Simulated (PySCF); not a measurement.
**Heteronuclear NMR**

Atom-mapped SMILES (the numbers label the heavy atoms): `[O:1]=[CH:2][c:3]1[cH:4][cH:5][c:6]([F:7])[cH:8][cH:9]1` (H(Xn): hydrogen on atom n).

Theory: NMR shieldings at PBE0/pcSseg-1/GIAO, GFN2-xTB structure, in PySCF 2.14 (one averaged value for each set of equivalent atoms, non-relativistic, gas phase, one conformer).

Q: Where does 19F resonate?

A: 
```tsv
atoms	environment	σ (ppm)	δ (ppm)
F7	aryl fluorine	273.0	-100.3
```

Shieldings were converted by a linear fit to measured shifts: 19F (scatter 6.0 ppm rms, 7.0 ppm with the 5 outliers that the fit left out vs CFCl3, solution or neat liquid, with a term for F on sp3 carbon). A few per cent of atoms miss by over 2 rms, more outside the fitted compound classes.

On a 300 MHz spectrometer 19F resonates near 282.3 MHz, so 1 ppm is 282.3 Hz.

Q: Predict the 17O NMR data.

A: 
| atoms | environment | σ (ppm) | δ (ppm) |
| --- | --- | --- | --- |
| O1 | aldehyde oxygen | -321.2 | 559.3 |

Shieldings were converted by a linear fit to measured shifts: 17O: δ = 266.70 − 0.911σ (rms 10.7 ppm, 155 shifts, 12.2 ppm with the 3 outliers that the fit left out vs liquid water, solution or neat liquid). Occasional misses reach two or three times the rms, and more in compound classes unlike the fitted ones.

On a 300 MHz spectrometer 17O resonates near 40.7 MHz, so 1 ppm is 40.7 Hz.

The PBE0/pcSseg-1 NMR shielding run behind this (14 atoms in its input) took 26 s of wall time on one thread (processor not recorded).
